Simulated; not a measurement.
Isolated molecules relaxed with PBE0-D4/def2-TZVP; ΔE leaves out vibrations. CCSD(T)/CBS is the MP2 limit (def2-TZVPP, def2-QZVPP) plus CCSD(T) − MP2 in def2-TZVPP, frozen cores. DFT in def2-TZVPP. Elements past krypton have def2 core potentials. For Ga, In outer-core shells are correlated without core-valence functions, which leaves a few kJ/mol of doubt a bond. Scalar relativity is left out up to krypton. One conformer a species, not always the lowest.

Consider the redistribution: `[F][Ga]([F])[O][SiH3]` + `C=[CH][In]([F])[Cl]` → `C=[CH][Ga]([F])[F]` + `[F][In]([Cl])[O][SiH3]`.

(1) Is it downhill or uphill in electronic energy at CCSD(T)/CBS, and by how much? (An estimate is asked.)

(2) What do these levels give: BLYP-D4, r2SCANh-D4, r2SCAN, BHLYP, RPA@PBE/def2-TZVPP, CCSD/def2-TZVPP? (Best estimate.)

Largest T1 diagnostic among the species: 0.015.

Results:

(1) Computed: Uphill: ΔE = +12.5 kJ/mol.

(2) The calculation gave: BLYP-D4 13.3, r2SCANh-D4 18.6, r2SCAN 17.3, BHLYP 19.3, RPA@PBE/def2-TZVPP 21.0, CCSD/def2-TZVPP 23.8 kJ/mol.

From BLYP to BHLYP (50 % exact exchange), in def2-TZVPP and without D4, ΔE moves by +6.0 kJ/mol. At CCSD(T), def2-SVP lies +9.5 kJ/mol from the extrapolated value and def2-TZVPP +10.4 kJ/mol. Leaving LDA and LC-ωPBE aside and taking each functional with its dispersion term where it has one, the values, not all of them listed here, spread over 9.4 kJ/mol, from B97M-V to PBE-QIDH. LDA lies +4.4 kJ/mol from PBE without D4.

Wall-clock times of runs on species here (8 atoms): BLYP-D4/def2-TZVPP single point (4 runs), 0.9 to 2.2 s each; r2SCANh-D4/def2-TZVPP single point (4 runs), 2 to 6 s each; MP2/def2-QZVPP single point (4 runs), 9.5 to 18 s each; CCSD(T)/def2-TZVPP single point (4 runs), 30 s to 3.9 min each. They ran on 4 threads of Arm Neoverse V2 or Intel Xeon 6975P-C (where recorded). Some hosts were shared, and the program was a development build.
